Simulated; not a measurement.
Computed with an electronic-structure code on PBE0-D4/def2-TZVP structures; ΔE is electronic, products minus reactants. CCSD(T)/CBS adds triple-zeta CCSD(T) − MP2 to the extrapolated MP2 energy (def2 sets, frozen cores). This one scheme is used for every species. DFT in def2-TZVPP. Scalar relativity is left out up to krypton. One conformer a species, not always the lowest.

`C=[CH][ZnH]` + `BN` → `BNC=C` + `[ZnH2]`  (substitution at a C–Zn bond)

`C=[CH][ZnH]`:

Cartesian coordinates in Å:
```
C 0.563 -0.194 -1.043
C 0.313 -0.382 0.253
Zn -1.037 0.579 1.242
H 0.018 0.526 -1.649
H 1.332 -0.752 -1.576
H 0.928 -1.132 0.753
H -2.117 1.354 2.019
```

`BN`:

```xyz
6

B    -0.068    0.509    0.450
N     0.070   -0.524   -0.462
H     0.909    1.099    0.810
H    -1.161    0.786    0.853
H    -0.707   -1.061   -0.808
H     0.956   -0.809   -0.842
```

`BNC=C`:

Cartesian coordinates in Å:
```
B 0.622 -0.759 -1.586
N -0.150 -0.062 -0.657
C 0.124 0.088 0.698
C -0.629 0.758 1.562
H 1.625 -1.292 -1.210
H 0.254 -0.799 -2.721
H -1.000 0.394 -0.957
H 1.039 -0.406 1.008
H -1.545 1.254 1.262
H -0.341 0.824 2.602
```

`[ZnH2]`:

Cartesian coordinates in Å:
```
Zn 0.000 0.000 0.000
H -0.483 0.193 -1.454
H 0.483 -0.193 1.454
```

CCSD(T)/CBS gives +26.8 kJ/mol.

(1) Another level gave +16.0 kJ/mol. Which?
A. r2SCANh-D4/def2-TZVPP
B. MP2/def2-TZVPP
C. BLYP/def2-TZVPP
D. CCSD/def2-TZVPP

Largest T1 diagnostic among the species: 0.016.

Results:

(1) A. r2SCANh-D4 16.0, BLYP 20.4, CCSD/def2-TZVPP 25.2, MP2/def2-TZVPP 29.9 kJ/mol.

From BLYP to BHLYP (50 % exact exchange), in def2-TZVPP and without D4, ΔE moves by −3.5 kJ/mol. At CCSD(T), def2-SVP lies −9.2 kJ/mol from the extrapolated value and def2-TZVPP −0.9 kJ/mol. In def2-TZVPP, CCSD(T) changes the Hartree–Fock value by +11.1 kJ/mol (the triples alone add +0.7 kJ/mol) and MP2 by +15.1 kJ/mol.

Wall-clock times of runs on species here (3 to 10 atoms): CCSD(T)/def2-SVP single point (2 runs), 0.35 to 1.5 s each; PBE0-D4/def2-TZVPP single point (4 runs), 0.65 to 3 s each; r2SCANh-D4/def2-TZVPP single point (4 runs), 1.1 to 5.5 s each; PBE0-D4/def2-TZVP relaxation (4 runs), 3.3 to 21 s each; CCSD(T)/def2-TZVPP single point (2 runs), 2.1 to 26 s each; PBE0-D4/def2-TZVP vibrational analysis (4 runs), 9 to 89 s each. They ran on 2 to 4 threads of AMD EPYC 7R43 or Arm Neoverse V1 (where recorded). Some hosts were shared with other jobs. The program was a development build.
